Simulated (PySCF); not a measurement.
A series of related molecules.

All values: PBE0/pcSseg-1 (PySCF) at GFN2-xTB geometries, gas phase, one conformer each.

Task: Rank by the highest IAO charge on any atom, lowest value first.
A. `[SiH3]N([SiH2]C=C)C1=CC1`
B. `N(C1=CC1)(CC=C)[SiH3]`
C. `C=CCN([SiH3])CC1=CC1`

Result: C (+0.730 e), B (+0.750 e), A (+0.893 e).

Task: Rank by the lowest Hirshfeld charge on any atom, highest value first.
A. `C=CCN([SiH3])C1=C[C@H]1C#N`
B. `C=C[SiH2]N([SiH3])C1=CC1`
C. `C([SiH2]CN([SiH3])C1CC=1)=C`
D. `[SiH3]N(CC=C)C1=C[C@H]1N`
E. `C(N([SiH3])CC1CC=1)C=C`
F. `C1=C[SiH2]N(C2=CC2)C1`

Result: C (-0.138 e), F (-0.152 e), E (-0.172 e), B (-0.224 e), A (-0.245 e), D (-0.256 e).

Task: Rank by LUMO energy, highest first.
A. `C=C[SiH2]N([SiH3])C1=CC1`
B. `C1=C[SiH2]N(C2=CC2)C1`
C. `C=CCN([SiH3])C1=C[C@H]1N`
D. `C1(=CC1)CN([SiH3])CC=C`
E. `C=C1CN(C2=CC2)[SiH2]1`

Result: C (0.02 eV), D (-0.14 eV), B (-0.29 eV), A (-0.42 eV), E (-0.63 eV).

All values together:

```tsv
SMILES	change	formula	μ (D)	HOMO (eV)	LUMO (eV)	lowest IAO charge (e)	highest IAO charge (e)	lowest Hirshfeld charge (e)	highest Hirshfeld charge (e)
C=CCN([SiH3])C1=CC1	parent	C6H11NSi	1.50	-5.79	0.00	-0.437 (N)	+0.750 (Si)	-0.134 (N)	+0.365 (Si)
C=C[SiH2]CN([SiH3])C1=CC1	SiH2 inserted into a C-C bond	C6H13NSi2	1.90	-5.66	-0.42	-0.431 (N)	+0.753 (Si)	-0.138 (C)	+0.365 (Si)
C=C1CN(C2=CC2)[SiH2]1	ring closed by a new Si-C bond	C6H9NSi	2.10	-5.63	-0.63	-0.441 (N)	+0.885 (Si)	-0.142 (N)	+0.400 (Si)
C=CCN([SiH3])CC1=CC1	CH2 inserted into a N-C bond	C7H13NSi	0.94	-6.48	-0.14	-0.501 (N)	+0.730 (Si)	-0.172 (N)	+0.335 (Si)
C=CCN([SiH3])C1=C[C@H]1C#N	H on C replaced by CN	C7H10N2Si	5.47	-6.68	-0.08	-0.429 (N)	+0.753 (Si)	-0.245 (N)	+0.374 (Si)
C=CCN([SiH3])C1=C[C@H]1N	H on C replaced by NH2	C6H12N2Si	1.54	-5.84	0.02	-0.587 (N)	+0.745 (Si)	-0.256 (N)	+0.364 (Si)
C1=C[SiH2]N(C2=CC2)C1	ring closed by a new Si-C bond	C6H9NSi	2.07	-5.66	-0.29	-0.450 (C)	+0.897 (Si)	-0.152 (C)	+0.383 (Si)
C=C[SiH2]N([SiH3])C1=CC1	C replaced by Si	C5H11NSi2	1.28	-6.04	-0.42	-0.702 (N)	+0.893 (Si)	-0.224 (N)	+0.380 (Si)
```

Conformers: `[CH2:1]=[CH:2][CH2:3][N:4]([SiH3:5])[C:6]1=[CH:7][CH2:8]1` with C1–C2–C3–N4 114°, C2–C3–N4–Si5 86°, C3–N4–C6–C7 -7°; `[CH2:1]=[CH:2][SiH2:3][CH2:4][N:5]([SiH3:6])[C:7]1=[CH:8][CH2:9]1` with C1–C2–Si3–C4 119°, C2–Si3–C4–N5 172°, Si3–C4–N5–Si6 95°, C4–N5–C7–C8 -5°; `[CH2:1]=[C:2]1[CH2:3][N:4]([C:5]2=[CH:6][CH2:7]2)[SiH2:8]1` with C3–N4–C5–C6 180°; `[CH2:1]=[CH:2][CH2:3][N:4]([SiH3:5])[CH2:6][C:7]1=[CH:8][CH2:9]1` with C1–C2–C3–N4 -92°, C2–C3–N4–Si5 84°, C3–N4–C6–C7 77°, N4–C6–C7–C8 -139°; `[CH2:1]=[CH:2][CH2:3][N:4]([SiH3:5])[C:6]1=[CH:7][C@H:8]1[C:9]#[N:10]` with C1–C2–C3–N4 -2°, C2–C3–N4–Si5 -91°, C3–N4–C6–C7 7°; `[CH2:1]=[CH:2][CH2:3][N:4]([SiH3:5])[C:6]1=[CH:7][C@H:8]1[NH2:9]` with C1–C2–C3–N4 -118°, C2–C3–N4–Si5 -87°, C3–N4–C6–C7 8°, C7–C8–N9–H -85° and 34°; `[CH:1]1=[CH:2][SiH2:3][N:4]([C:5]2=[CH:6][CH2:7]2)[CH2:8]1` with Si3–N4–C5–C6 0°; `[CH2:1]=[CH:2][SiH2:3][N:4]([SiH3:5])[C:6]1=[CH:7][CH2:8]1` with C1–C2–Si3–N4 -4°, C2–Si3–N4–Si5 91°, Si3–N4–C6–C7 172°.

Task: Give the shifts from the parent, `C=CCN([SiH3])C1=CC1`.

Result: 
| SMILES | change in μ (D) | change in HOMO (eV) | change in LUMO (eV) |
| --- | --- | --- | --- |
| C=C[SiH2]CN([SiH3])C1=CC1 | +0.40 | +0.13 | -0.42 |
| C=C1CN(C2=CC2)[SiH2]1 | +0.60 | +0.16 | -0.63 |
| C=CCN([SiH3])CC1=CC1 | -0.56 | -0.69 | -0.14 |
| C=CCN([SiH3])C1=C[C@H]1C#N | +3.97 | -0.89 | -0.08 |
| C=CCN([SiH3])C1=C[C@H]1N | +0.04 | -0.05 | +0.02 |
| C1=C[SiH2]N(C2=CC2)C1 | +0.57 | +0.13 | -0.29 |
| C=C[SiH2]N([SiH3])C1=CC1 | -0.22 | -0.25 | -0.42 |

Run times: 8 timed runs behind this (PBE0/pcSseg-1 NMR shielding; inputs of 17 to 22 atoms) needed 33 to 75 s of wall time each (median 62 s), on one thread of various Arm Neoverse and Intel Xeon processors. The hosts were shared, so the times are rough.
